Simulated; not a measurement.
A basis-limit estimate, worked out

An elementary step of CH$_{5}$AlF$_{2}$O, singlet (AlHOF₂ ([OH][Al]([F])[F]) + CH₄ → CH₃AlF₂ ([CH3][Al]([F])[F]) + H₂O (still joined by a long Al–O bond); bonds formed: Al1–C6, O2–H5; bonds broken: H5–C6; bonds weakened to dative contacts: Al1–O2). “Start” is the structure reached by relaxing down from the saddle towards the reactants; PBE0-D4/def2-TZVP structures. The saddle:

Al1  (-0.695, 0.185, -0.759)
O2  (1.066, 0.504, -1.110)
F3  (-1.210, -1.186, -1.522)
F4  (-1.674, 1.505, -0.796)
H5  (0.903, 0.116, 0.030)
C6  (0.018, -0.188, 1.161)
H7  (1.580, -0.066, -1.689)
H8  (-0.424, 0.628, 1.738)
H9  (-0.555, -1.107, 1.323)
H10  (0.991, -0.390, 1.625)
(Å)

Program: an electronic-structure code. Basis: def2-TZVPP and def2-QZVPP. Cores are frozen in the correlated methods.

Energies in eV:

| quantity | saddle | start |
| --- | --- | --- |
| Hartree–Fock, triple zeta (X = 3) | -15149.70999 | -15151.63436 |
| Hartree–Fock, quadruple zeta (X = 4) | -15150.35566 | -15152.28408 |
| MP2 correlation, X = 3 | -28.28959 | -27.77225 |
| MP2 correlation, X = 4 | -30.69508 | -30.16921 |
| CCSD(T) correlation, X = 3 | -29.66097 | -29.18738 |

Question: Work out the barrier at the basis limit: extrapolate Hartree–Fock as E(X) = E∞ + A exp(−7.88 √X) and the MP2 correlation as E(X) = E∞ + B X^−2.97 (the exponents that Neese and Valeev fitted for def2-TZVPP and QZVPP), then add CCSD(T) − MP2 in triple zeta.

Answer: Each step is linear, so take the differences first (saddle − start): Hartree–Fock 1.92437 (X = 3) and 1.92842 (X = 4); MP2 correlation -0.51734 and -0.52587; CCSD(T) correlation -0.47359.
Two points give E∞ = E(4) + w [E(4) − E(3)], with w = 1/(exp(7.88 (2 − √3)) − 1) = 0.1377 for Hartree–Fock and w = 1/((4/3)^2.97 − 1) = 0.7407 for the correlation.
Hartree–Fock: 1.92842 + 0.1377 × 0.00405 = 1.9290 eV.
MP2 correlation: -0.52587 + 0.7407 × (-0.00853) = -0.5322 eV.
CCSD(T) − MP2: -0.47359 − (-0.51734) = 0.0438 eV.
Sum: 1.9290 + (-0.5322) + 0.0438 = 1.4406 eV, or 33.22 kcal/mol. Plain CCSD(T) in triple zeta gives 1.4508 eV, so the larger basis shifts the result by -0.0102 eV.

The T1 diagnostic stays at or below 0.012.

Labels in which every atom is bracketed show which atoms are joined, not bond orders.

For scale, one of the runs: CCSD(T)/def2-TZVPP, 236 basis functions, launched by `dft run in.yaml --threads 4 --pin off --events-out ev --progress --plain --max-ram 9574MiB`. Hardware: 4 CPU threads of an AMD EPYC, shared host. Wall time 3.9 min; peak host memory 4.6 GiB.
